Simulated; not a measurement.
Gas-phase electronic energies from the program, PBE0-D4/def2-TZVP geometries. CBS: MP2 limit from def2 TZ/QZ plus the TZ coupled-cluster correction, frozen cores. This one scheme is used for every species. DFT in def2-TZVPP. One conformer a species, not always the lowest.

Consider the hydrogenolysis of a B–N bond: `CN(C)B(N)N` + H₂ → `CN(C)BN` + NH₃.

| level | ΔE (kJ/mol) | difference from CCSD(T)/CBS |
| --- | --- | --- |
| B2PLYP | 32.4 | -3.7 |
| revPBE | 23.1 | -13.0 |
| PBE0 | 31.1 | -5.0 |
| r2SCANh | 38.5 | 2.4 |
| r2SCAN0 | 38.2 | 2.1 |
| HF/def2-TZVPP | 24.3 | -11.8 |
| MP2/def2-TZVPP | 40.8 | 4.7 |
| SCS-MP2/def2-QZVPP | 35.6 | -0.5 |
| HF/CBS(def2) | 24.1 | -12.0 |
| MP2/CBS(def2) | 41.3 | 5.2 |
| CCSD(T)/CBS | 36.1 | 0 |

Largest T1 diagnostic among the species: 0.011.

Leaving LDA and LC-ωPBE aside and taking each functional with its dispersion term where it has one, the values, not all of them listed here, spread over 8.2 kJ/mol, from B2PLYP to revPBE-D4. LDA lies +16.0 kJ/mol from PBE without D4. The D4 term adds +9.5 kJ/mol with B3LYP and +5.3 kJ/mol with PBE0; it sums over pairs of atoms, weighted by their polarisabilities, and B3LYP, whose exchange is more repulsive, gets the larger term. From BLYP to BHLYP (50 % exact exchange), in def2-TZVPP and without D4, ΔE moves by +5.8 kJ/mol.

CCSD(T)/CBS has its own doubt, a few kJ/mol and more with outer-core shells, so smaller differences from it don't rank the levels.

B3LYP here is the variant with VWN-RPA as its local correlation; programs differ in this.

Wall-clock times of runs on species here (2 to 16 atoms): revPBE-D4/def2-TZVPP single point (4 runs), 0.1 to 3.4 s each; LC-wPBE/def2-TZVPP single point (2 runs), 0.75 to 4.2 s each; PBE0-D4/def2-TZVP relaxation (4 runs), 0.15 to 42 s each; CCSD(T)/def2-TZVPP single point (4 runs), 0.1 s to 26 min each. They ran on 2 to 4 threads of AMD EPYC 7R13 or Arm Neoverse V1 (where recorded). Some hosts were shared, so the times are rough. The program was a development build.
